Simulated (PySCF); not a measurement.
BClH5NO2, neutral, multiplicity 1.

```xyz
10

B     -0.1389    -0.3972     0.0393
Cl    -0.0587     1.5030     0.2416
O      0.1117    -1.0432     1.2650
H      0.3079    -0.3985     1.9492
O     -1.2117    -0.8757    -0.7276
H     -1.9704    -1.0311    -0.1588
N      1.1376    -0.6611    -0.9741
H      1.3008    -1.6669    -1.0475
H      1.9786    -0.1990    -0.6294
H      0.9128    -0.2912    -1.8985
```

Geometry optimised at PBE0-D3(BJ)/def2-SVP. Other conformers were not sampled.

All values below come from PBE0/pcSseg-1 in PySCF. Non-relativistic, no solvent.

Computed absolute GIAO shielding of each atom: isotropic value and principal components (ppm):
```csv
atom,σ(iso),σ11,σ22,σ33,span
B1,98.9,83.2,96.2,117.3,34.1
Cl2,887.9,767.3,825.0,1071.5,304.2
O3,250.2,201.3,252.8,296.5,95.2
H4,30.0,21.6,28.2,40.2,18.6
O5,254.1,241.0,251.0,270.3,29.3
H6,30.1,22.8,25.7,41.8,19.0
N7,194.6,176.5,189.5,217.8,41.3
H8,28.7,23.6,24.7,37.7,14.1
H9,28.8,23.5,27.0,36.1,12.6
H10,28.3,23.5,25.4,35.9,12.3
```
